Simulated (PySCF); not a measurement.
Job file and geometry (Å, from GFN2-xTB) of an NMR shielding run on `CN(N)C1CCC1`, C$_{5}$H$_{12}$N$_{2}$, GIAO PBE0/pcSseg-1 NMR shielding, non-relativistic, gas phase (PySCF 2.14.0, density-fitted response routines); density fitting, a coarse starting grid and PySCF grid level 2 are the driver's defaults:

```
{"job": {"kind": "nmr", "xc": "PBE0", "basis": "pcSseg-1"}, "charge": 0, "multiplicity": 1}
C     -1.942902    -1.086457    -0.005495
N     -1.139954     0.077554    -0.319262
N     -1.885608     1.243439    -0.006373
C      0.149206     0.043903     0.344061
C      1.148437     1.124261    -0.109987
C      2.223107     0.037901    -0.256175
C      1.127867    -1.033201    -0.152908
H     -2.133028    -1.186701     1.074370
H     -1.429147    -1.976915    -0.359178
H     -2.893659    -0.985777    -0.523030
H     -1.451039     2.034518    -0.470265
H     -1.888594     1.427691     1.003715
H      0.034955     0.024887     1.445010
H      1.357182     1.925957     0.596448
H      0.860170     1.549080    -1.069481
H      2.794125     0.051043    -1.181553
H      2.912175     0.015285     0.585729
H      1.317528    -1.863615     0.523421
H      0.829375    -1.413602    -1.126508
```

Q: Write the output of this run.

A: 
```
coarse grid: 15000 points
cycle   1  E = -306.6996553790  dE =  8.221e-01  |g| = 4.226e-01  |ddm| = 3.794e+00
cycle   2  E = -306.6968483726  dE =  2.807e-03  |g| = 4.491e-01  |ddm| = 8.386e-01
cycle   3  E = -306.7458916281  dE = -4.904e-02  |g| = 4.596e-02  |ddm| = 4.270e-01
cycle   4  E = -306.7462925405  dE = -4.009e-04  |g| = 1.274e-02  |ddm| = 4.627e-02
cycle   5  E = -306.7463235835  dE = -3.104e-05  |g| = 5.680e-03  |ddm| = 1.501e-02
cycle   6  E = -306.7463311228  dE = -7.539e-06  |g| = 7.725e-04  |ddm| = 4.883e-03
final grid: 142488 points
cycle   7  E = -306.7862398704  dE = -4.889e-05  |g| = 9.841e-03  |ddm| = 3.601e-02
cycle   8  E = -306.7862294957  dE =  1.037e-05  |g| = 1.188e-02  |ddm| = 2.036e-02
cycle   9  E = -306.7862644442  dE = -3.495e-05  |g| = 6.847e-04  |ddm| = 1.140e-02
cycle  10  E = -306.7862645264  dE = -8.228e-08  |g| = 2.968e-04  |ddm| = 8.289e-04
cycle  11  E = -306.7862645438  dE = -1.732e-08  |g| = 5.958e-05  |ddm| = 2.476e-04
cycle  12  E = -306.7862645444  dE = -5.938e-10  |g| = 2.525e-05  |ddm| = 6.623e-05
converged SCF energy = -306.7862645444

GIAO shielding tensors (ppm)
atom      isotropic    diamagn.    paramagn.     s11        s22        s33       span
  0 C      142.773     246.598    -103.825    115.300    128.344    184.676     69.376
  1 N      166.172     319.993    -153.820    130.475    150.015    218.027     87.552
  2 N      169.391     316.016    -146.625    112.804    147.925    247.444    134.640
  3 C      120.307     248.871    -128.564     99.894    105.056    155.971     56.077
  4 C      159.032     249.601     -90.570    144.920    151.959    180.216     35.296
  5 C      173.530     251.189     -77.659    161.388    176.010    183.192     21.803
  6 C      158.897     249.571     -90.674    147.220    148.742    180.731     33.511
  7 H       30.236      30.273      -0.037     26.928     27.681     36.098      9.170
  8 H       29.203      30.850      -1.647     24.302     28.334     34.975     10.673
  9 H       28.959      29.155      -0.196     24.669     26.544     35.664     10.995
 10 H       28.180      32.451      -4.272     21.897     26.374     36.269     14.372
 11 H       30.687      32.264      -1.577     26.262     27.277     38.523     12.261
 12 H       29.453      33.742      -4.289     27.293     29.891     31.176      3.883
 13 H       29.750      31.320      -1.570     26.022     27.606     35.622      9.599
 14 H       29.787      32.073      -2.285     26.474     29.361     33.527      7.053
 15 H       29.949      29.638       0.311     25.935     26.765     37.146     11.210
 16 H       29.951      30.418      -0.467     26.887     27.009     35.956      9.068
 17 H       29.725      31.209      -1.485     25.893     27.697     35.584      9.690
 18 H       29.788      31.827      -2.039     26.311     29.372     33.680      7.369
```

Q: Turn these shieldings into chemical shifts. Scale: ¹³C (186.93 ppm) and ¹H (31.72 ppm) against TMS; ¹⁵N (267.73 ppm) against NH3 (reference shieldings calculated alike).

A: Averaging equivalent atoms: C 3: 66.6; C 0: 44.2; C 4/6: 28.0; C 5: 13.4; N 1: 101.6; N 2: 98.3; H 10/11: 2.28; H 12: 2.26; H 7/8/9: 2.25; H 13/17: 1.98; H 14/18: 1.93; H 15: 1.77; H 16: 1.77 ppm. Experimental scales use liquid or dissolved standards, which lie at an offset from isolated NH3 (liquid NH3: subtract about 20 ppm).

Size and cost of the density-fitted run: 179 basis functions, 22 s wall time on 1 thread of an x86-64 server CPU, shared host.
